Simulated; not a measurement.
One start relaxed at several levels (unnamed code in def2-TZVP; correlated levels with the program's default frozen cores; the program runs unrestricted): [ZnH2]+, multiplicity 4.

```xyz
3

Zn    -0.0189    -0.0006     0.0000
H      0.2467    -1.5070     0.0869
H     -0.2278     1.5076    -0.0869
```
Charge +1, spin multiplicity 4.

CCSD(T) started from a stationary point reached with PBE0/def2-TZVP. Bonds are judged by distance (1.2 times the sum of covalent radii, 1.32 for bridging hydrogen, 1.5 where pieces are held stiffly; atoms across a flat four-ring of two O, N, S or halogen bridges, and doubly bridged s-block atoms, are not joined).

The multiplicity alone is fixed; the levels may sit in different spatial states.

```
level                                                first stationary point  lowering from it (kcal/mol)                                                        final structure  point group  lowest mode (cm⁻¹)  rough cost (core-s, shared machine)
------------  -------------------------------------------------------------  ---------------------------  ---------------------------------------------------------------------  -----------  ------------------  -----------------------------------
PBE                                     minimum of the loosely bound pieces                          0.0  complex of Zn + H + H (closest contact Zn···H 3.0 Å, total charge +1)          C2v                  73                                   30
r2SCAN                                                              minimum                          0.0  complex of Zn + H + H (closest contact Zn···H 2.8 Å, total charge +1)          C2v                 136                                   50
B3LYP (VWN5)                            minimum of the loosely bound pieces                          0.0  complex of Zn + H + H (closest contact Zn···H 3.2 Å, total charge +1)          C2v                  44                                   30
PBE0                                    minimum of the loosely bound pieces                          0.0  complex of Zn + H + H (closest contact Zn···H 3.1 Å, total charge +1)          C2v                  59                                   50
CCSD(T)       shallow minimum of a very loose contact (lowest mode 39 cm⁻¹)                          0.0   separated Zn + H + H (closest contact Zn···H 3.6 Å, total charge +1)          C2v                  39       400 (from a pre-relaxed start)
```

Which piece holds the charge and spin is not read from the run.
PBE: At this level the state lies 74.2 kcal/mol above the end found at multiplicity 2.
PBE, r2SCAN, B3LYP (VWN5), PBE0: At the end point <S²> = 3.75.
PBE, B3LYP (VWN5), PBE0, CCSD(T): Distances between the pieces and their soft modes are only loosely converged.
r2SCAN: At this level the state lies 74.8 kcal/mol above the end found at multiplicity 2.
B3LYP (VWN5): At this level the state lies 74.7 kcal/mol above the end found at multiplicity 2.
PBE0: At this level the state lies 68.0 kcal/mol above the end found at multiplicity 2.
CCSD(T): At this level the state lies 62.4 kcal/mol above the end found at multiplicity 2, a state with doubts of its own.
CCSD(T): At the end point <S²> of the reference = 3.75.
CCSD(T): Frozen core orbitals: 5, fewer than the noble-gas cores hold.
